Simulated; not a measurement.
Values are calculated unless marked as measured or tabulated.
Cm3+, configuration [Rn] 5f6 6d1 (not the ground configuration). Level of theory: scalar-relativistic Kohn-Sham, PBE, spin-polarised, spherical densities, finite nucleus; open shells are filled with parallel spins first (spin-orbit coupling, left out, can overturn this in heavy ions); Fermi nuclear charge, rms radius 5.8153 fm (a radial shooting solver on a logarithmic mesh with Libxc functionals).

Normalised radial functions P(r) = r R(r), r in bohr:

```
   r/bohr * 6p up (the largest magnitude, 0.942, reaches the edge; | marks zero)
 0.002796                             *
 0.003255                             *
  0.00379                             |*
 0.004412                             |*
 0.005136                             |*
 0.005979                             |*
  0.00696                             |*
 0.008103                             | *
 0.009433                             | *
  0.01098                             |  *
  0.01278                             |  *
  0.01488                             |   *
  0.01733                             |   *
  0.02017                             |    *
  0.02348                             |    *
  0.02734                             |    *
  0.03182                             |    *
  0.03705                             |   *
  0.04313                             |  *
  0.05021                             | *
  0.05845                            *|
   0.0686                          *  |
  0.07986                        *    |
  0.09297                      *      |
   0.1082                      *      |
    0.126                        *    |
   0.1467                           * |
   0.1708                             | *
   0.1988                             |     *
   0.2314                             |        *
   0.2694                             |         *
   0.3136                             |     *
   0.3651                             *
   0.4251                      *      |
   0.4948                *            |
   0.5761               *             |
   0.6707                  *          |
   0.7807                          *  |
   0.9089                             |       *
    1.058                             |                *
    1.232                             |                       *
    1.434                             |                          *
    1.683                             |                        *
    1.959                             |                    *
    2.281                             |              *
    2.655                             |         *
    3.091                             |    *
    3.598                             | *
    4.189                             |*
    4.877                             *
    5.677                             *
    6.609                             *
    7.694                             *
```

6p up: eigenvalue -53.579 eV, 4 radial nodes at r = 0.0562, 0.159, 0.364, 0.815 bohr, <r> = 1.61 bohr, 90 % of the charge inside 2.31 bohr.

Cost: the run behind this needed 0.37 s on one thread (processor not recorded).
